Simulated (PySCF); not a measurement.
Match the calculated data to a structure.

All candidates are C8H8O.

| technique | computed result |
| --- | --- |
| Rotational structure | rotational constants A, B, C: 3.706, 1.569, 1.118 GHz [GFN2-xTB] |
| UV, strongest line | among the 8 lowest singlet transitions: S7 at 6.80 eV (182 nm, f = 0.407) [TDDFT PBE0/def2-SVPD] |
| UV, first state | lowest singlet excitation: 4.93 eV (251 nm, f = 0.058) [TDDFT PBE0/def2-SVPD] |
| 13C NMR | chemical shifts (computed TMS as zero) by class: 168.3 (1 C), 133.4 (1 C), 131.0 (1 C), 130.2 (1 C), 124.5 (1 C), 114.1 (1 C), 72.5 (1 C), 33.5 (1 C) ppm [GIAO PBE0/pcSseg-1] |
| 1H NMR | chemical shifts (computed TMS as zero) by class: 7.51 (1 H), 7.37 (1 H), 7.04 (1 H), 6.96 (1 H), 4.77 (2 H), 3.37 (2 H) ppm [GIAO PBE0/pcSseg-1] |
| Triplet | lowest triplet excitation (Tamm–Dancoff): 3.97 eV [TDA PBE0/def2-SVPD] |

Gas-phase values; electronic properties from PySCF, density fitting. Levels stand in brackets. Isolated species at its GFN2-xTB geometry, gas phase. Each NMR value is the plain mean over a class of atoms that symmetry, rotation or inversion makes alike.

Problem. Which candidate is it?
A. `c1ccc2c(c1)COC2`
B. `CC(=O)c1ccccc1`
C. `C=C/C(C=O)=C\C#CC`
D. `c1ccc2c(c1)CCO2`
E. `Cc1cccc(=O)cc1`

Solution. D. It is `c1ccc2c(c1)CCO2`. Numbering: `[cH:1]1[cH:2][cH:3][c:4]2[c:5]([cH:6]1)[CH2:7][CH2:8][O:9]2`. Its formula, C8H8O, gives 5 degrees of unsaturation: 2 rings and 3 π bonds in the structure found (Kekulé form). 8 carbons fall into 8 classes; from least to most shielded: aromatic carbon bearing oxygen [C4] (168.3 ppm), aromatic CH carbon [C2] (133.4 ppm), substituted aromatic carbon [C5] (131.0 ppm), aromatic CH carbon [C6] (130.2 ppm), aromatic CH carbon [C1] (124.5 ppm), aromatic CH carbon [C3] (114.1 ppm), ring sp3 carbon bound to oxygen [C8] (72.5 ppm), benzylic-type carbon [C7] (33.5 ppm). Hydrogen classes from least to most shielded: 1 H on an aromatic CH carbon, C6 (7.51 ppm), 1 H on an aromatic CH carbon, C2 (7.37 ppm), 1 H on an aromatic CH carbon, C1 (7.04 ppm), 1 H on an aromatic CH carbon, C3 (6.96 ppm), 2 H on an sp3 carbon bound to oxygen, C8 (4.77 ppm), 2 H on a benzylic-type carbon, C7 (3.37 ppm). The optimised geometry has point group Cs and is an asymmetric top.

The others, at the same levels:
- `Cc1cccc(=O)cc1` fails: its computed 13C shifts are 188.1 (1 C), 152.8 (1 C), 152.5 (1 C), 151.8 (1 C), 142.3 (1 C), 140.3 (1 C), 139.0 (1 C), 30.3 (1 C) ppm, 1H shifts are 7.14 (1 H), 7.11 (1 H), 7.09 (1 H), 7.07 (1 H), 6.94 (1 H), 2.37 (3 H) ppm and rotational constant A is 3.441 GHz (against 3.706 GHz).
- `C=C/C(C=O)=C\C#CC` fails: its computed 13C shifts are 192.2 (1 C), 144.9 (1 C), 141.0 (1 C), 130.4 (1 C), 123.3 (1 C), 120.7 (1 C), 85.6 (1 C), 7.1 (1 C) ppm, 1H shifts are 10.35 (1 H), 7.44 (1 H), 6.88 (1 H), 6.18 (1 H), 5.70 (1 H), 2.46 (3 H) ppm and rotational constant A is 2.713 GHz (against 3.706 GHz).
- `CC(=O)c1ccccc1` fails: it has 6 carbon classes against 8; its computed 13C shifts are 200.2 (1 C), 140.0 (1 C), 139.0 (1 C), 135.1 (2 C), 133.8 (2 C), 28.7 (1 C) ppm, 1H shifts are 8.39 (2 H), 7.82 (1 H), 7.77 (2 H), 2.66 (3 H) ppm and smallest rotational constant is 0.933 GHz (against 1.118 GHz).
- `c1ccc2c(c1)COC2` fails: it has 4 carbon classes against 8; its computed 13C shifts are 146.3 (2 C), 132.5 (2 C), 126.2 (2 C), 79.3 (2 C) ppm and 1H shifts are 7.56 (2 H), 7.52 (2 H), 5.53 (4 H) ppm.

Each candidate is one conformer, not necessarily the lowest. Dipoles, sizes and rotational constants follow the conformer. The torsions of the flexible species, by atom-mapped SMILES:
- `[CH2:1]=[CH:2]/[C:3]([CH:4]=[O:5])=[CH:6]\[C:7]#[C:8][CH3:9]`: C1–C2–C3–C4 -14°, C2–C3–C4–O5 176°
- `[CH3:1][C:2](=[O:3])[c:4]1[cH:5][cH:6][cH:7][cH:8][cH:9]1`: C1–C2–C4–C5 0°

Time and hardware: 7 timed runs behind this (inputs of 17 atoms) needed 20 s to 2.4 min of wall time each (median 33 s), on one thread of Intel Xeon 6975P-C or Intel Xeon at 2.5 GHz (where recorded). Among them: PBE0/pcSseg-1 NMR shielding (5 runs), 20 s to 2.4 min each; TDDFT PBE0/def2-SVPD, 41 s. Each time covers all that its run computed. Some hosts were shared with other jobs.
